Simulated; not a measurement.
Values are calculated unless marked as measured or tabulated.
Question: The mean radii <r> (bohr) of the occupied orbitals of an atom or ion are listed with their occupations. Code: a radial shooting solver on a logarithmic mesh with Libxc functionals. Model: scalar-relativistic Kohn-Sham, r2SCAN, spin-polarised, spherical densities, finite nucleus; meta-GGA in the generalised Kohn-Sham scheme; Fermi nuclear charge, rms radius of each element as measured or else 0.836 A^(1/3) + 0.57 fm.

| orbital | occ. | <r> |
|---|---|---|
| 1s up | 1 | 0.01220 |
| 1s down | 1 | 0.01220 |
| 2s up | 1 | 0.05114 |
| 2s down | 1 | 0.05114 |
| 2p up | 3 | 0.04873 |
| 2p down | 3 | 0.04873 |
| 3s up | 1 | 0.1321 |
| 3s down | 1 | 0.1321 |
| 3p up | 3 | 0.1381 |
| 3p down | 3 | 0.1381 |
| 3d up | 5 | 0.1263 |
| 3d down | 5 | 0.1263 |
| 4s up | 1 | 0.2840 |
| 4s down | 1 | 0.2840 |
| 4p up | 3 | 0.3089 |
| 4p down | 3 | 0.3089 |
| 4d up | 5 | 0.3195 |
| 4d down | 5 | 0.3195 |
| 4f up | 7 | 0.3101 |
| 4f down | 7 | 0.3101 |
| 5s up | 1 | 0.5804 |
| 5s down | 1 | 0.5794 |
| 5p up | 3 | 0.6566 |
| 5p down | 3 | 0.6554 |
| 5d up | 5 | 0.7590 |
| 5d down | 5 | 0.7581 |
| 6s up | 1 | 1.278 |
| 6s down | 1 | 1.289 |
| 6p up | 3 | 1.621 |
| 6p down | 3 | 1.632 |
| 5f up | 7 | 1.141 |
| 7s up | 1 | 3.866 |
| 5f down | 4 | 1.166 |
| 7p up | 1 | 5.513 |

Name the element and its charge. Open shells, if any, are filled with parallel spins first.

Answer: Z = 99, einsteinium, charge 0: Es in [Rn] 5f11 7s1 7p1. The 1s radius gives Z: for a bare nucleus <r> = (2 gamma + 1)/(2Z) with gamma = sqrt(1 - (Z/c)^2), 0.01203 bohr for Z = 99, and screening makes it slightly larger (0.01220 here). The occupations add up to 99, and the charge is Z minus that.

Run time: the calculation behind this needed 0.25 s on one thread (processor not recorded).
